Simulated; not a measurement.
A set of 12 reactions (group exchange), with CCSD(T)/CBS values in kJ/mol:

| reaction | ΔE |
| --- | --- |
| `O[Si]O[SiH3]` + `NC(O)(O)F` → `N[Si]O` + `OC(O)(F)O[SiH3]` | 66.9 |
| `[SiH3]/C=C(\[SiH3])Cl` + `CSSS` → `[SiH3]CSSS` + `[SiH3]/C=C/Cl` | 0.7 |
| `C#CCNC#C` + `BN=C` → `C#CBN=C` + `C#CNC` | -66.4 |
| `[F][Zr]([F])([F])[I]` + `FC(F)(F)CI` → `[F][Zr]([F])([I])[I]` + `FCC(F)(F)F` | 71.9 |
| `[ZnH][SiH]1N[SiH2]1` + `O=CCCl` → `O=C[SiH]1N[SiH2]1` + `Cl[CH2][ZnH]` | 39.4 |
| `[NH2][AlH2]` + `[CH3][Ge]([OH])([F])[F]` → `[CH3][Ge]([F])([F])[AlH2]` + `NO` | 369.6 |
| `C=[C]([GaH2])[InH2]` + `CC=O` → `C[C](=O)[InH2]` + `C=[CH][GaH2]` | 13.7 |
| `[SiH3][O][InH2]` + `CCCCCl` → `CCC[CH](Cl)[InH2]` + `O[SiH3]` | 82.6 |
| `BB(C)CC` + `CC(C)(C)C` → `CCCC(C)(C)C` + `BBC` | 40.5 |
| `[ZnH][SiH]1N[SiH2]1` + `NCOC=O` → `NC[O][ZnH]` + `O=C[SiH]1N[SiH2]1` | 34.1 |
| `O=C[SiH2]F` + `CCOC(O)F` → `OC(F)O[SiH2]F` + `CCC=O` | -200.2 |
| `B[CH2][AlH2]` + `[Cl][SnH3]` → `B[CH2][SnH2][Cl]` + `[AlH3]` | 16.5 |

Isolated molecules relaxed with PBE0-D4/def2-TZVP; ΔE leaves out vibrations. CCSD(T)/CBS adds triple-zeta CCSD(T) − MP2 to the extrapolated MP2 energy (def2 sets, frozen cores). This one scheme is used for every species. Double bonds are as drawn, so ΔE can hold a change between cis and trans. DFT in def2-TZVPP. B3LYP here is the variant with VWN-RPA as its local correlation; programs differ in this. def2 core potentials past Kr. For Ga, Ge, I, In, Sn, Zr outer-core shells are correlated without core-valence functions, which leaves a few kJ/mol of doubt a bond. Scalar relativity is left out up to krypton. Each species was taken in one conformer, which may not be the lowest.

Problem. Give the mean, mean absolute and largest difference (level minus CCSD(T)/CBS, kJ/mol) for: r2SCAN-D4, PBE0-D4, ωB97X-V, ωB97M-V, B2PLYP, PBE, PBE0, B3LYP, HF/def2-TZVPP, MP2/def2-TZVPP, HF/def2-QZVPP, MP2/def2-QZVPP, SCS-MP2/def2-QZVPP, MP2/CBS(def2). (Best estimate.)

Solution. The program gave:
| level | mean | mean absolute | largest |
| --- | --- | --- | --- |
| r2SCAN-D4 | 1.1 | 5.2 | 12.8 |
| PBE0-D4 | 0.9 | 8.1 | -24.9 |
| ωB97X-V | 1.8 | 5.3 | -14.0 |
| ωB97M-V | 1.4 | 3.7 | 10.3 |
| B2PLYP | 1.6 | 3.9 | 14.2 |
| PBE | 0.4 | 10.3 | -39.6 |
| PBE0 | 1.6 | 9.1 | -24.9 |
| B3LYP | 1.4 | 7.5 | 18.6 |
| HF/def2-TZVPP | 3.9 | 10.1 | 33.4 |
| MP2/def2-TZVPP | 1.4 | 4.3 | 23.2 |
| HF/def2-QZVPP | 3.8 | 10.1 | 35.0 |
| MP2/def2-QZVPP | 1.0 | 4.6 | 23.3 |
| SCS-MP2/def2-QZVPP | 1.1 | 3.8 | 14.6 |
| MP2/CBS(def2) | 0.7 | 4.6 | 22.0 |

The largest T1 diagnostic in the set is 0.018, for `C[C](=O)[InH2]` (customary mark 0.02).

CCSD(T)/CBS is a level of theory with its own doubt, and the functionals carry their triple-zeta basis error, so these figures describe this set and don't rank the functionals.

Wall times of runs on species here (4 to 23 atoms): PBE0-D4/def2-TZVPP single point (46 runs), 0.35 to 15 s each on 2 to 4 threads, plus one NVIDIA H100 GPU for 4 of the runs; B97M-V/def2-TZVPP single point (36 runs), 1 to 23 s each on 2 to 4 threads, plus one NVIDIA H100 GPU for 3 of the runs; MP2/def2-QZVPP single point (37 runs), 2.7 to 55 s each on 2 to 4 threads, plus one NVIDIA H100 GPU for 4 of the runs; CCSD(T)/def2-TZVPP single point (43 runs), 0.85 s to 16 min each on 2 to 4 threads, plus one NVIDIA H100 GPU for 5 of the runs. They ran on various AMD EPYC, Arm Neoverse and Intel Xeon processors (where recorded). Some hosts and some GPUs were shared, and the program was a development build.
